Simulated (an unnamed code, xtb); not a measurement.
PBE against CCSD(T) for BHN, multiplicity 2. Each level is taken at its own relaxed geometries (xtb for GFN2-xTB; the unnamed code for the rest; where no basis is named, def2-TZVP; correlated levels with the program's default frozen cores; DFT functionals carry a dispersion term only where D3 is named; B3LYP without a tag has the VWN-RPA local term).

The structure compared is the lowest at CCSD(T) among those that both levels reach and that pass the checks made (modes over 15 cm⁻¹, clear bonding, no singlet with degenerate open orbitals and, where defined, T1 under 0.022 for singlets or 0.03 for open shells and <S²> within 0.1 of the pure value). Its geometry at PBE:

```xyz
3

B      1.1617    -0.0460     0.0256
N     -0.0810     0.0031    -0.0018
H     -1.0807     0.0429    -0.0239
```
Charge 0, spin multiplicity 2.

```
quantity                               GFN2-xTB  B3LYP/6-31G*  HF/6-31G*     HF    PBE    MP2  CCSD(T)
-------------------------------------  --------  ------------  ---------  -----  -----  -----  -------
mean N–B bond (Å)                         1.242         1.241      1.228  1.222  1.244  1.235        …
mean N–H bond (Å)                         0.993         0.996      0.982  0.980  1.001  0.993        …
highest mode (cm⁻¹)                        3648          3873       4114   4066   3766   3867        …
harmonic zero-point energy (kcal/mol)      9.51          9.60      10.42  10.25   9.17   9.78        …
```

**Question.** Estimate the withheld CCSD(T) values from the levels shown.

**Answer.** 
- mean N–B bond (Å), CCSD(T): 1.243
- mean N–H bond (Å), CCSD(T): 0.996
- highest mode (cm⁻¹), CCSD(T): 3830
- harmonic zero-point energy (kcal/mol), CCSD(T): 9.39

PBE − CCSD(T): mean N–B bond (Å) +0.001; mean N–H bond (Å) +0.005; highest mode (cm⁻¹) -64; harmonic zero-point energy (kcal/mol) -0.22.

The ab initio and DFT runs are unrestricted. Only some starts were tried; other isomers or loose complexes may lie lower. Modes are matched by rank, not by symmetry. 

CCSD(T) is a level with limits of its own, so these are differences from it and not errors. Differences are taken before rounding.
Like structures have the same bonds, angles within 12° and torsions within 30°; open shells and d-metal species must also agree within 0.045 Å and 12 % in the top mode, and such a diatomic may not be both longer by over 0.015 Å and stiffer by over 3 % at one level, to screen out the grossest mismatches of electronic state.
GFN2-xTB: This xTB method has no spin polarisation; the multiplicity only sets the occupations.
Bonds are judged by distance (1.2 times the sum of covalent radii, 1.32 for bridging hydrogen, 1.5 where pieces are held stiffly; atoms across a flat four-ring of two O, N, S or halogen bridges, and doubly bridged s-block atoms, are not joined).
